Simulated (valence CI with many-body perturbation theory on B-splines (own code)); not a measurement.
Energy levels of At¹³⁺

Level of theory: valence CI with perturbative core correlation (CI+MBPT): four valence electrons over a frozen Dirac-Fock core [Xe] 4f14, radial functions for each j: 7 s, 7 p, 8 d, 6 f, 4 g, 1 h, with the one-electron correlation potential Σ1 (screened to all orders), the two-electron term Σ2, the three-electron term Σ3, Breit, model QED; selected single and double excitations, second order for the rest, scaled by the run's own slope (own B-spline code, finite nucleus).

No measured spectrum was set against this ion. As an estimate, terms of the open shell hold to 2 to 4 % of their energy, and close levels can change places. Only levels of the ground parity were solved; by the run's estimate the other parity begins above the list, which can be wrong where configurations are misplaced.

Levels 1 to 31 of 31, with energies above the lowest level, (5d3/2^4) J=0. "Leading %" is the weight of the configuration and term that name the level; weights of strongly mixed levels are sums over their largest components and can fall short, so below about 35 % the name and the second component can differ from the true leading terms, or belong to a minority configuration. In the jj column 3d3/2^4 stands for four electrons in 3d with j = 3/2. Lifetimes count E1, E2, E3, M1 and M2 decay at the calculated energies, and are blank where another channel may lead or the interval is too uncertain; long ones can be off by a factor of two.

```
No.  Configuration  Term  J  E (cm⁻¹)  Leading %  Lifetime      g              Leading jj
  1            5d⁴    ³P  0       0.0         53                           5d3/2^4 (94 %)
  2            5d⁴    ⁵D  1     28461         69   1.45 ms  1.499    5d3/2^3 5d5/2 (95 %)
  3            5d⁴    ⁵D  2     43229         66   9.75 ms  1.355    5d3/2^3 5d5/2 (69 %)
  4            5d⁴    ³F  4     46732         30            1.123    5d3/2^3 5d5/2 (93 %)
  5            5d⁴    ⁵D  3     49519         44    158 ms  1.258    5d3/2^3 5d5/2 (74 %)
  6            5d⁴    ⁵D  0     71428         58    326 μs         5d3/2^2 5d5/2^2 (92 %)
  7            5d⁴    ⁵D  4     74822         42   1.33 ms  1.157  5d3/2^2 5d5/2^2 (90 %)
  8            5d⁴    ³F  2     76869         33    590 μs  1.074  5d3/2^2 5d5/2^2 (75 %)
  9            5d⁴    ³G  3     77836         48   1.11 ms  1.066  5d3/2^2 5d5/2^2 (75 %)
 10            5d⁴    ³H  5     84368         70   2.12 ms  1.082  5d3/2^2 5d5/2^2 (99 %)
 11            5d⁴    ³P  1     87385         53    711 μs  1.199  5d3/2^2 5d5/2^2 (88 %)
 12            5d⁴    ³H  6     89304         55    822 ms  1.091  5d3/2^2 5d5/2^2 (97 %)
 13            5d⁴    ³G  4     94881         60   4.26 ms  1.032  5d3/2^2 5d5/2^2 (95 %)
 14            5d⁴    ³F  3     95548         42   1.27 ms  1.131  5d3/2^2 5d5/2^2 (89 %)
 15            5d⁴    ³D  2     96055         38   3.27 ms  1.121  5d3/2^2 5d5/2^2 (92 %)
 16            5d⁴    ³F  4    112160         47    643 μs  1.227    5d3/2 5d5/2^3 (51 %)
 17            5d⁴    ³F  2    112690         41    460 μs  1.021  5d3/2^2 5d5/2^2 (84 %)
 18            5d⁴    ³F  3    121010         47    346 μs  1.136    5d3/2 5d5/2^3 (91 %)
 19            5d⁴    ³F  4    125960         40    613 μs  1.107  5d3/2^2 5d5/2^2 (58 %)
 20            5d⁴    ³D  1    127770         65    257 μs  0.847    5d3/2 5d5/2^3 (91 %)
 21            5d⁴    ³G  5    128100         70    759 μs  1.149    5d3/2 5d5/2^3 (99 %)
 22            5d⁴    ¹I  6    130420         55    812 μs  1.074    5d3/2 5d5/2^3 (97 %)
 23            5d⁴    ³P  2    130530         55   2.28 ms  1.297  5d3/2^2 5d5/2^2 (72 %)
 24            5d⁴    ³P  0    138400         51    488 μs           5d3/2 5d5/2^3 (73 %)
 25            5d⁴    ³F  2    140710         58    372 μs  0.998    5d3/2 5d5/2^3 (72 %)
 26            5d⁴    ¹F  3    142550         41    517 μs  1.089    5d3/2 5d5/2^3 (94 %)
 27            5d⁴    ³F  3    160340         68    641 μs  1.065    5d3/2 5d5/2^3 (98 %)
 28            5d⁴    ³P  1    160490         93    381 μs  1.453    5d3/2 5d5/2^3 (96 %)
 29            5d⁴    ¹S  0    161790         55                   5d3/2^2 5d5/2^2 (58 %)
 30            5d⁴    ¹G  4    163620         77    372 μs  1.035    5d3/2 5d5/2^3 (85 %)
 31            5d⁴    ¹D  2    166300         60    450 μs  1.106    5d3/2 5d5/2^3 (56 %)
```

The ionisation energy to 5d³ ⁴F3/2 of the next ion comes out as 264.68 eV (NIST: 263 ± 3 eV (theoretical)). All 31 levels together are meant to be complete up to 172920 cm⁻¹.

Timing: the calculation behind this took 92 s of wall time on one thread of Arm Neoverse V1. The host was shared, so the time is rough.
